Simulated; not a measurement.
Results of a calculation; reference values are marked as such.
The fluorine ion F3+, 6 electrons, occupied as [He] 2s2 2p2.

Level of theory: Dirac Kohn-Sham, PBE, spin-unpolarised, spherical densities, finite nucleus; open shells are shared between the two j in proportion to 2j + 1; Fermi nuclear charge, rms radius 2.8976 fm (a radial shooting solver on a logarithmic mesh with Libxc functionals).

Energy parts (hartree):
part                      energy
total                  -95.39280
kinetic                 95.42281
electron-nucleus      -213.64835
Hartree                 31.21101
exchange-correlation    -8.37827

Orbitals (lengths in bohr, moments of r in powers of bohr; r(max) is where P^2 peaks):
| orbital | occ. | eigenvalue (hartree) | r(max) | <r^4> | <1/r> |
|---|---|---|---|---|---|
| 1s1/2 | 2 | -27.24364 | 0.1143 | 0.004556 | 8.639 |
| 2s1/2 | 2 | -3.35174 | 0.7171 | 1.474 | 1.662 |
| 2p1/2 | 0.666667 | -2.67629 | 0.6237 | 1.496 | 1.570 |
| 2p3/2 | 1.33333 | -2.67258 | 0.6246 | 1.503 | 1.567 |

The highest occupied level is 2p3/2 at -72.724 eV. The electron density at the nucleus is 473.4 e/bohr^3.

Time and hardware: the run behind this took 0.03 s of wall time on one thread (processor not recorded).
